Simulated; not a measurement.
Values are calculated unless marked as measured or tabulated.
Hf+, configuration [Xe] 4f14 5d1 6s2. Code: a radial shooting solver on a logarithmic mesh with Libxc functionals. Model: Dirac Kohn-Sham, BP86, spin-unpolarised, spherical densities, finite nucleus; open shells fill j = l - 1/2 first; Fermi nuclear charge, rms radius 5.347 fm.

Unscreened Slater integrals over Kohn-Sham orbitals (eV). Large and small components are both included. Empty in this configuration: 5d5/2.

\begin{tabular}{lr}
integral & value \\ \hline
F0(5d3/2,5d3/2) & 11.601 \\
F2(5d3/2,5d3/2) & 5.8464 \\
F0(5d3/2,6s1/2) & 8.9977 \\
G2(5d3/2,6s1/2) & 2.7987 \\
F0(5d3/2,4f7/2) & 15.239 \\
F2(5d3/2,4f7/2) & 3.3953 \\
G3(5d3/2,4f7/2) & 1.2238 \\
G5(5d3/2,4f7/2) & 0.92734 \\
F0(5d3/2,4f5/2) & 15.264 \\
F2(5d3/2,4f5/2) & 3.3359 \\
G1(5d3/2,4f5/2) & 1.4557 \\
G3(5d3/2,4f5/2) & 1.1773 \\
F0(5d3/2,5d5/2) & 11.405 \\
F2(5d3/2,5d5/2) & 5.7400 \\
G2(5d3/2,5d5/2) & 5.7355 \\
G4(5d3/2,5d5/2) & 3.7162 \\
F0(6s1/2,6s1/2) & 7.8847 \\
F0(6s1/2,4f7/2) & 10.299 \\
G3(6s1/2,4f7/2) & 0.33959 \\
F0(6s1/2,4f5/2) & 10.309 \\
G3(6s1/2,4f5/2) & 0.33083 \\
F0(6s1/2,5d5/2) & 8.9192 \\
G2(6s1/2,5d5/2) & 2.9380 \\
F0(4f7/2,4f7/2) & 37.203 \\
F2(4f7/2,4f7/2) & 17.604 \\
F4(4f7/2,4f7/2) & 11.030 \\
F6(4f7/2,4f7/2) & 7.9313 \\
F0(4f7/2,4f5/2) & 37.526 \\
F2(4f7/2,4f5/2) & 17.770 \\
F4(4f7/2,4f5/2) & 11.137 \\
G2(4f7/2,4f5/2) & 17.710 \\
G4(4f7/2,4f5/2) & 11.101 \\
G6(4f7/2,4f5/2) & 7.9839 \\
F0(4f7/2,5d5/2) & 14.781 \\
F2(4f7/2,5d5/2) & 3.1790 \\
F4(4f7/2,5d5/2) & 1.4775 \\
G1(4f7/2,5d5/2) & 1.3853 \\
G3(4f7/2,5d5/2) & 1.1180 \\
G5(4f7/2,5d5/2) & 0.84935 \\
F0(4f5/2,4f5/2) & 37.855 \\
F2(4f5/2,4f5/2) & 17.943 \\
F4(4f5/2,4f5/2) & 11.249 \\
F0(4f5/2,5d5/2) & 14.805 \\
F2(4f5/2,5d5/2) & 3.1220 \\
F4(4f5/2,5d5/2) & 1.4388 \\
G1(4f5/2,5d5/2) & 1.3137 \\
G3(4f5/2,5d5/2) & 1.0729 \\
G5(4f5/2,5d5/2) & 0.81788 \\
F0(5d5/2,5d5/2) & 11.219 \\
F2(5d5/2,5d5/2) & 5.6470 \\
F4(5d5/2,5d5/2) & 3.6569 \\
\end{tabular}

Cost: the run behind this took 0.23 s on one thread (processor not recorded).
